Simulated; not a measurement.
Results of a calculation; reference values are marked as such.
W4+, configuration [Xe] 4f14 6d2 (not the ground configuration). Code: a radial shooting solver on a logarithmic mesh with Libxc functionals. Model: scalar-relativistic Kohn-Sham, LDA (Slater exchange, Perdew-Wang correlation), spin-unpolarised, spherical densities, point nucleus.

Unscreened Slater integrals over Kohn-Sham orbitals (cm^-1). Empty in this configuration: 5d.

\begin{tabular}{lr}
integral & value \\ \hline
F0(6d,6d) & 55725 \\
F2(6d,6d) & 30253 \\
F4(6d,6d) & 20952 \\
F0(6d,4f) & 76121 \\
F2(6d,4f) & 9303.2 \\
F4(6d,4f) & 4066.0 \\
G1(6d,4f) & 2786.9 \\
G3(6d,4f) & 2777.6 \\
G5(6d,4f) & 2267.4 \\
F0(6d,5p) & 72001 \\
F2(6d,5p) & 17236 \\
G1(6d,5p) & 9534.4 \\
G3(6d,5p) & 6947.7 \\
F0(6d,5s) & 73115 \\
G2(6d,5s) & 8577.3 \\
F0(6d,5d) & 69406 \\
F2(6d,5d) & 20501 \\
F4(6d,5d) & 10096 \\
G0(6d,5d) & 4824.8 \\
G2(6d,5d) & 6561.6 \\
G4(6d,5d) & 5575.2 \\
F0(4f,4f) & 336320 \\
F2(4f,4f) & 162730 \\
F4(4f,4f) & 102680 \\
F6(4f,4f) & 74034 \\
F0(4f,5p) & 200430 \\
F2(4f,5p) & 65368 \\
G2(4f,5p) & 28776 \\
G4(4f,5p) & 23392 \\
F0(4f,5s) & 223110 \\
G3(4f,5s) & 35393 \\
F0(4f,5d) & 160620 \\
F2(4f,5d) & 41143 \\
F4(4f,5d) & 20012 \\
G1(4f,5d) & 16013 \\
G3(4f,5d) & 14325 \\
G5(4f,5d) & 11265 \\
F0(5p,5p) & 164860 \\
F2(5p,5p) & 89517 \\
F0(5p,5s) & 175070 \\
G1(5p,5s) & 117600 \\
F0(5p,5d) & 141630 \\
F2(5p,5d) & 72033 \\
G1(5p,5d) & 86852 \\
G3(5p,5d) & 54268 \\
F0(5s,5s) & 188200 \\
F0(5s,5d) & 147280 \\
G2(5s,5d) & 57561 \\
F0(5d,5d) & 126980 \\
F2(5d,5d) & 67824 \\
F4(5d,5d) & 45579 \\
\end{tabular}

Derived for the open shells (J is the average intra-shell exchange parameter used in DFT+U). 6d: Racah B = F2/49 - 5 F4/441 = 379.9 cm^-1, C = 35 F4/441 = 1663 cm^-1, C/B = 4.38, F4/F2 = 0.693, J = (F2 + F4)/14 = 3657 cm^-1.

Timing: the calculation behind this took 0.23 s on one thread (processor not recorded).
